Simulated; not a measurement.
Correlation energies from several functionals, in hartree. Species: Rn [Rn]; Sb4+ [Kr] 4d10 5s1; Si3+ [Ne] 3s1; Hs+ [Rn] 5f14 6d5 7s2; Cu [Ar] 3d10 4s1. All-electron calculation, non-relativistic Kohn-Sham, exchange-only LDA, spin-polarised, spherical densities, point nucleus. Program: a radial shooting solver on a logarithmic mesh with Libxc functionals. Every spin shell is full or empty, so the densities are truly spherical. Functionals are evaluated on that one density, not self-consistently.

functional       Rn     Sb4+      Si3+      Hs+       Cu
PW92        -8.9884  -4.6699  -0.90734  -11.616  -2.5403
Wigner      -4.6449  -2.5226  -0.54678  -5.7265  -1.5117
Chachiyo    -8.8918  -4.6109  -0.89171  -11.498  -2.5002
PBEsol      -5.9489  -2.9272  -0.47360  -7.8069  -1.5359
LYP         -4.6673  -2.4519  -0.45485  -5.9381  -1.3673
P86         -5.9786  -2.9301  -0.45186  -7.8533  -1.5213
PW91        -5.7020  -2.8029  -0.44470  -7.5046  -1.4530
AM05        -8.4778  -4.3559  -0.81870  -11.019  -2.3370
OP (B88)    -4.5770  -2.3918  -0.44234  -5.8497  -1.3161
SCAN        -5.3452  -2.5741  -0.39815  -7.0921  -1.3630
r2SCAN      -5.3653  -2.5880  -0.40178  -7.0929  -1.3705

Timing: 5 timed runs behind this took 0.11 to 0.34 s of wall time each (median 0.21 s), on one thread (processor not recorded).
